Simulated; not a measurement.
Reactions of `S[SiH2]CCl`.

Gas-phase electronic energies from the program, PBE0-D4/def2-TZVP geometries. CCSD(T)/CBS adds triple-zeta CCSD(T) − MP2 to the extrapolated MP2 energy (def2 sets, frozen cores). This one scheme is used for every species. DFT in def2-TZVPP. For Br, Se outer-core shells are correlated without core-valence functions, which leaves a few kJ/mol of doubt a bond. Scalar relativity is left out up to krypton. Each species was taken in one conformer, which may not be the lowest.

```json
{"reaction": "`S[SiH2]CCl` + HBr → `ClCBr` + `[SiH3]S`", "B2PLYP (kJ/mol)": "59", "CCSD(T)/CBS(def2) (kJ/mol)": "65"}
{"reaction": "`S[SiH2]CCl` + CH₃NH₂ → `CN[SiH2]CCl` + H₂S", "B2PLYP (kJ/mol)": "6", "CCSD(T)/CBS(def2) (kJ/mol)": "6"}
{"reaction": "`S[SiH2]CCl` + `O[SiH2]O` → `O[SiH2]O[SiH2]S` + `CCl`", "B2PLYP (kJ/mol)": "-125", "CCSD(T)/CBS(def2) (kJ/mol)": "-123"}
{"reaction": "`S[SiH2]CCl` + H₂Se → `S[SiH2]C[SeH]` + HCl", "B2PLYP (kJ/mol)": "-20", "CCSD(T)/CBS(def2) (kJ/mol)": "-25"}
{"reaction": "`S[SiH2]CCl` + `O[SiH2][SiH3]` → `[SiH3][SiH2]O[SiH2]S` + `CCl`", "B2PLYP (kJ/mol)": "-125", "CCSD(T)/CBS(def2) (kJ/mol)": "-124"}
{"reaction": "`S[SiH2]CCl` + `ClCCCl` → `ClCC(Cl)CCl` + `[SiH3]S`", "B2PLYP (kJ/mol)": "32", "CCSD(T)/CBS(def2) (kJ/mol)": "28"}
```

Largest T1 diagnostic: 0.012, for `[SiH3][SiH2]O[SiH2]S`.

Wall-clock times of runs on species here: PBE0-D4/def2-TZVP vibrational analysis (13 runs), 1.5 s to 5.7 min each. They ran on 2 to 4 threads of various AMD EPYC, Arm Neoverse and Intel Xeon processors (where recorded), plus one NVIDIA H100 GPU for one of the runs. Some shared hosts and GPUs; development build.
